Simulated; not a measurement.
A set of 12 reactions (redistribution), with CCSD(T)/CBS values in kJ/mol:

```json
{"reaction": "`C[N](C)[AlH][NH2]` + `[SiH3]CC=[Se]` → `[NH2][AlH][CH2]C=[Se]` + `CN(C)[SiH3]`", "ΔE": "21.9"}
{"reaction": "`F[SiH2][CH2][SnH2][F]` + `C[CH](F)[AlH2]` → `C[CH]([AlH2])[SiH2]F` + `F[CH2][SnH2][F]`", "ΔE": "9.9"}
{"reaction": "`N[Si](N)(F)Cl` + `N#[C][Sn]([Cl])([Cl])[Cl]` → `N#C[Si](N)(N)Cl` + `[F][Sn]([Cl])([Cl])[Cl]`", "ΔE": "70.4"}
{"reaction": "`[CH3][Sn]([F])([F])[F]` + `N#[C][SnH3]` → `[CH3][Sn]([F])([F])[C]#N` + `[F][SnH3]`", "ΔE": "20.0"}
{"reaction": "`OB[O][SnH3]` + `N[SiH2]CO` → `OBCO` + `N[SiH2][O][SnH3]`", "ΔE": "4.9"}
{"reaction": "`NC[SiH2]Cl` + `C[O][Ga]([OH])[Cl]` → `NC[SiH2]O` + `C[O][Ga]([Cl])[Cl]`", "ΔE": "-48.7"}
{"reaction": "`[Cl][GeH2][GeH3]` + `[GeH3][GeH2][GeH2][GeH2][GeH3]` → `[GeH3][GeH2][GeH2][GeH2][GeH2][GeH3]` + `[Cl][GeH3]`", "ΔE": "-9.4"}
{"reaction": "`O=C=N[Si](F)(F)F` + `O[SiH2][SiH3]` → `F[Si](F)(F)[SiH3]` + `O=C=N[SiH2]O`", "ΔE": "-7.6"}
{"reaction": "`C[SiH2][NH][AlH2]` + `F[CH2][AlH][Br]` → `FC[SiH2][NH][AlH2]` + `[CH3][AlH][Br]`", "ΔE": "-34.7"}
{"reaction": "`[SiH3]B1C[SiH]1[SiH3]` + `C[O][SbH][F]` → `C[O][SbH][SiH3]` + `F[SiH]1CB1[SiH3]`", "ΔE": "-77.8"}
{"reaction": "`O[Si](F)(Cl)Cl` + `C[O][SnH]([OH])[OH]` → `CO[Si](F)(Cl)Cl` + `[OH][SnH]([OH])[OH]`", "ΔE": "-7.0"}
{"reaction": "`F[SiH2][CH2][SnH2][F]` + `CB[SiH3]` → `F[SiH2]B[SiH3]` + `C[CH2][SnH2][F]`", "ΔE": "89.4"}
```

Program: an electronic-structure code. Geometries: PBE0-D4/def2-TZVP. ΔE: electronic, gas phase. CCSD(T)/CBS adds triple-zeta CCSD(T) − MP2 to the extrapolated MP2 energy (def2 sets, frozen cores). DFT in def2-TZVPP. B3LYP here is the variant with VWN-RPA as its local correlation; programs differ in this. def2 core potentials past Kr. For Br, Ga, Ge, Sb, Se, Sn outer-core shells are correlated without core-valence functions, which leaves a few kJ/mol of doubt a bond. Scalar relativity is left out up to krypton. Each species was taken in one conformer, which may not be the lowest. Close contacts that the SMILES don't draw, and that count in the energies: F···Al 2.07 Å in `C[CH]([AlH2])[SiH2]F`; Al···F 2.01 Å in `FC[SiH2][NH][AlH2]`.

Give the mean, mean absolute and largest difference (level minus CCSD(T)/CBS, kJ/mol) for: PBE0-D4, B3LYP-D4, ωB97X-V, ωB97M-V, B2PLYP, PBE0, B3LYP, HF/def2-TZVPP, CCSD/def2-TZVPP, CCSD(T)/def2-TZVPP, MP2/def2-QZVPP, SCS-MP2/def2-QZVPP, MP2/CBS(def2), CCSD/CBS(def2). (An estimate is asked.)

The calculation gave: 
```csv
level,mean,mean absolute,largest
PBE0-D4,-0.8,3.9,-7.4
B3LYP-D4,-1.1,3.7,-8.4
ωB97X-V,-0.7,2.7,6.9
ωB97M-V,-1.1,2.7,-5.3
B2PLYP,0.2,2.2,6.0
PBE0,0.1,4.2,7.4
B3LYP,0.4,4.5,11.2
HF/def2-TZVPP,0.5,6.4,13.1
CCSD/def2-TZVPP,0.6,2.5,7.8
CCSD(T)/def2-TZVPP,0.5,2.2,5.9
MP2/def2-QZVPP,0.0,2.4,-8.1
SCS-MP2/def2-QZVPP,0.1,1.7,-3.6
MP2/CBS(def2),-0.3,2.4,8.3
CCSD/CBS(def2),0.2,1.3,2.5
```

The largest T1 diagnostic in the set is 0.017, for `[NH2][AlH][CH2]C=[Se]` (customary mark 0.02).

CCSD(T)/CBS is a level of theory with its own doubt, and the functionals carry their triple-zeta basis error, so these figures describe this set and don't rank the functionals.

Wall times of runs on species here (5 to 20 atoms): PBE0-D4/def2-TZVPP single point (47 runs), 0.85 to 11 s each on 2 to 11 threads, plus one NVIDIA H100 GPU for 2 of the runs; B97M-V/def2-TZVPP single point (38 runs), 2.1 to 28 s each on 2 to 11 threads, plus one NVIDIA H100 GPU for 2 of the runs; wB97M-V/def2-TZVPP single point (47 runs), 3.6 to 30 s each on 2 to 11 threads, plus one NVIDIA H100 GPU for 2 of the runs; CCSD(T)/def2-QZVPP single point, 13 s on one NVIDIA H100 GPU, with 2 threads; PBE0-D4/def2-TZVP relaxation (47 runs), 4.6 s to 2.5 min each on 2 to 11 threads, plus one NVIDIA H100 GPU for 5 of the runs; PBE0-D4/def2-TZVP vibrational analysis (36 runs), 14 s to 6.6 min each on 2 to 4 threads, plus one NVIDIA H100 GPU for one of the runs. They ran on various AMD EPYC, Arm Neoverse and Intel Xeon processors (where recorded). Some hosts and some GPUs were shared with other jobs. The program was a development build.
